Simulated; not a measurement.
`[GeH3][CH]1BOB1` + NH₃ → `[NH2][GeH3]` + `B1CBO1` at 400 K and 1 bar (ligand exchange at a Ge–C bond).

Calculated with an electronic-structure code (gas phase, PBE0-D4/def2-TZVP geometries, no zero-point term in ΔE). CCSD(T)/CBS is the MP2 limit (def2-TZVPP, def2-QZVPP) plus CCSD(T) − MP2 in def2-TZVPP, frozen cores. This one scheme is used for every species. For Ge outer-core shells are correlated without core-valence functions, which leaves a few kJ/mol of doubt a bond. Scalar relativity is left out up to krypton.

| species | CCSD(T)/CBS energy (Eh) | H − E (kJ/mol) | S (J/(mol·K)) |
| --- | --- | --- | --- |
| `[GeH3][CH]1BOB1` | -2242.59154 | 216.1 | 373.1 |
| NH₃ | -56.50880 | 104.2 | 203.1 |
| `[NH2][GeH3]` | -2133.81884 | 149.5 | 296.9 |
| `B1CBO1` | -165.27505 | 167.3 | 291.7 |

H − E and S are ideal-gas, rigid-rotor, harmonic terms from PBE0-D4/def2-TZVP. 1 Eh = 2625.50 kJ/mol, R = 8.31446 J/(mol·K).

Question: By hand: ΔE, ΔH, ΔS and ΔG.

Answer: ΔE = (-2133.81884) + (-165.27505) − (-2242.59154) − (-56.50880) = 0.00645 Eh = 16.9 kJ/mol. Δ(H − E) = 149.5 + 167.3 − 216.1 − 104.2 = -3.5, so ΔH = 13.4 kJ/mol. ΔS = 296.9 + 291.7 − 373.1 − 203.1 = 12.4 J/(mol·K). ΔG = 13.4 − 400 × (12.4)/1000 = 8.4 kJ/mol.

Question: By hand: the equilibrium constant, and the temperature at which ΔG would vanish if ΔH and ΔS stayed fixed.

Answer: log₁₀ K = −ΔG/(RT ln 10) = -1.1. ΔG = 0 at ΔH/ΔS = 1081 K, though so small a ΔS makes that figure unsure.

TΔS isn't small against ΔH here. A doubt of 5 kJ/mol in ΔE shifts log₁₀ K by 0.7 here. These are equilibria of isolated gas molecules and say nothing of rates. Largest T1 diagnostic: 0.014 (customary marks: 0.02 for closed shells, 0.045 for open ones).

Wall-clock times of runs on species here (4 to 11 atoms): PBE0-D4/def2-TZVPP single point (4 runs), 0.46 to 2.2 s each; PBE0-D4/def2-TZVP relaxation (4 runs), 2.4 to 21 s each; MP2/def2-QZVPP single point (3 runs), 9 to 16 s each; PBE0-D4/def2-TZVP vibrational analysis (4 runs), 7.5 to 98 s each. They ran on 2 to 4 threads of various AMD EPYC, Arm Neoverse and Intel Xeon processors (where recorded). Some hosts were shared with other jobs. The program was a development build.
